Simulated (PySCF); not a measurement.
# Ionisation energy of Np(87+) by level of theory

Np(87+) [He] 2s2 2p2 [2p1/2^2, M_J = 0] → Np(88+) [He] 2s2 2p1 [2p1/2^1, M_J = 1/2], as a difference of total energies. All numbers are calculated (PySCF 2.14, the two-component X2C-1e Hamiltonian, in an even-tempered Gaussian basis (16 s from 88 bohr⁻², ratio 2.4; 14 p from 110 bohr⁻², ratio 2.4; 5 d from 370 bohr⁻², ratio 2.6; 4 f from 550 bohr⁻², ratio 2.6)). Correlated levels: nothing frozen; the 26 highest virtual spinors dropped. "Screened" scales the spin-orbit matrix elements by Boettger's factors to mimic the two-electron term; Breit and QED terms are absent.

```json
{"method": "GHF (spin-free)", "ionisation energy (eV)": "28877.1"}
{"method": "GMP2 (spin-free)", "ionisation energy (eV)": "28877.6"}
{"method": "GHF (screened spin-orbit)", "ionisation energy (eV)": "31980.9"}
{"method": "GMP2 (screened spin-orbit)", "ionisation energy (eV)": "31983.1"}
```

Question: How much does correlation contribute at GMP2 (screened spin-orbit)?

Answer: 31983.1 − (31980.9) = 2.2 eV, measured against GHF (screened spin-orbit).

For this ion Breit and QED terms and the two-electron picture change, all absent here, outweigh the correlation shift from GHF to GMP2.

The spin-free rows relax to the high-spin LS determinant and lack the spin-orbit shift.

The labels give the starting determinants; with spin-orbit coupling the two ends relaxed to ⟨J²⟩ = 0.00, ⟨L²⟩ = 1.33, ⟨S²⟩ = 1.33 and ⟨J²⟩ = 0.75, ⟨L²⟩ = 2.00, ⟨S²⟩ = 0.75.

For comparison: 31910 ± 250 eV (theoretical estimate listed by NIST; NIST Atomic Spectra Database, ionization energies).
